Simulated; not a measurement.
Relaxations of different proposals for one formula. B(Me)3, drawn as CB(C)C. Multiplicity 1 throughout.

Atoms are numbered as in this geometry, which each start damages in one way:

```xyz
13

B      0.0000     0.0049     0.0063
C      1.5178    -0.1484    -0.3964
H      1.8994    -1.1491    -0.2011
H      2.1160     0.5239     0.2204
H      1.7315     0.0992    -1.4336
C     -0.5356    -0.6552     1.3361
H     -1.1581    -1.5135     1.0803
H     -1.1782     0.0182     1.9004
H      0.2455    -1.0144     2.0017
C     -0.9827     0.8084    -0.9311
H     -1.9741     0.9658    -0.5126
H     -1.1086     0.2778    -1.8753
H     -0.5730     1.7825    -1.1950
```
Charge 0, spin multiplicity 1.

Level of theory: PBE0/def2-TZVP, restricted as run.

|  | start | first stationary point | final structure | point group | ΔE (kcal/mol) |
|---|---|---|---|---|---|
| A | positions of B1 and C10 exchanged | minimum | BC(C)C | Cs | 28.5 |
| B | positions of B1 and C6 exchanged | minimum | BC(C)C | Cs | 28.5 |
| C | every atom displaced at random, sigma 0.10 A | minimum | same bonds | C1 | 0.0 |
| D | every atom displaced at random, sigma 0.20 A | minimum | same bonds | C1 | 0.0 |
| E | bond C2-H4 stretched by 0.5 A | minimum | same bonds | C1 | 0.0 |

ΔE is the electronic energy of the final structure above the lowest one found. Bonds are judged by distance (1.2 times the sum of covalent radii, 1.32 for bridging hydrogen, 1.5 where pieces are held stiffly; atoms across a flat four-ring of two O, N, S or halogen bridges, and doubly bridged s-block atoms, are not joined). An optimiser finds the nearest stationary point, so a lower structure may exist.
